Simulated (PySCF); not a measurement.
Telling isomers of C₅H₈N₂O₂Si apart by NMR

How the numbers were obtained: geometry from GFN2-xTB, shielding tensors at PBE0/pcSseg-1 (GIAO), in PySCF 2.14 (averaged over atoms made equivalent by symmetry, fast rotation or ring inversion, a single conformation, relativity neglected, no solvent model).

Referencing at the same level of theory: ¹H and ¹³C vs TMS. Where no couplings were computed, multiplicities follow the n + 1 count of equivalent neighbours, and m marks all less simple cases (inequivalent or close neighbours, rings, F or P nearby). Acid and N–H amide carbonyl carbons lie up to 10 ppm further downfield in solution (hydrogen bonding). Shifts are as computed. Against solution values, carbons near 30 ppm lie about +3 ppm off and those near 130 ppm about +5 ppm. Of 1309 compounds with measured shifts, 239 miss one by over three times the rms of a fit or turn the order of signals round; such compounds aren't used in these exercises. OH and NH positions are gas-phase values without hydrogen bonding to other molecules.

(1) Tabulate the signals of `C=Cc1nc(OC[SiH3])no1`, `C/C(C#N)=N/[SiH2]CC(=O)O`, `C=Cc1nc(CO[SiH3])no1` and their relative energies.

(2) What is the quickest way to tell C=Cc1nc(OC[SiH3])no1 from C=Cc1nc(CO[SiH3])no1?

(3) What is the quickest way to tell C/C(C#N)=N/[SiH2]CC(=O)O from C=Cc1nc(CO[SiH3])no1?

(4) What is the quickest way to tell C=Cc1nc(OC[SiH3])no1 from C/C(C#N)=N/[SiH2]CC(=O)O?

## Answers

(1) 
| SMILES | carbon types | δC | δH | E rel. (kcal/mol) |
| --- | --- | --- | --- | --- |
| C=Cc1nc(OC[SiH3])no1 | 2×C 1×CH 2×CH2 | 183.6, 181.3, 134.9, 131.0, 58.8 | 6.99 (m, 1H), 6.93 (m, 1H), 6.23 (m, 1H), 4.30 (q, 2H), 4.12 (t, 3H) | 53.1 |
| C/C(C#N)=N/[SiH2]CC(=O)O | 3×C 1×CH2 1×CH3 | 175.9, 158.4, 115.9, 35.5, 25.1 | 5.93 (br s, 1H), 5.38 (t, 2H), 2.54 (s, 3H), 2.43 (t, 2H) | 0.0 |
| C=Cc1nc(CO[SiH3])no1 | 2×C 1×CH 2×CH2 | 183.7, 174.9, 139.3, 127.2, 60.7 | 7.40 (m, 1H), 6.96 (m, 1H), 6.41 (m, 1H), 5.29 (s, 2H), 5.11 (s, 3H) | 33.0 |

Energies are electronic energies at PBE0/pcSseg-1 on these geometries, without zero-point or thermal terms, each for the one conformer computed, which needn't be the lowest.

(2) Both give the same number of carbon signals, with the same numbers of each carbon type, so the positions decide. The first has a terminal =CH2 carbon at 134.9 ppm, the second a substituted aromatic carbon next to a ring nitrogen (C) at 174.9 ppm. Their most deshielded carbons lie at 183.6 and 183.7 ppm. In the proton spectra the most deshielded non-exchanging signals are 6.99 (m, 1H) and 7.40 (m, 1H).

(3) Both give the same number of carbon signals, but DEPT or the intensities differ. The first has a methyl carbon (CH3) at 35.5 ppm, the second a terminal =CH2 carbon at 139.3 ppm. Their most deshielded carbons lie at 175.9 and 183.7 ppm. In the proton spectra the most deshielded non-exchanging signals are 5.38 (t, 2H) and 7.40 (m, 1H).

(4) Both give the same number of carbon signals, but DEPT or the intensities differ. The first has a terminal =CH2 carbon at 134.9 ppm, the second a nitrile carbon (C) at 115.9 ppm. Their most deshielded carbons lie at 183.6 and 175.9 ppm. In the proton spectra the most deshielded non-exchanging signals are 6.99 (m, 1H) and 5.38 (t, 2H).

Cost: 3 timed runs behind this (PBE0/pcSseg-1 NMR shielding; inputs of 18 atoms) took 41 to 87 s of wall time each, on one thread of Arm Neoverse N1 or Arm Neoverse V1. The hosts were shared with other jobs, which can slow a run.
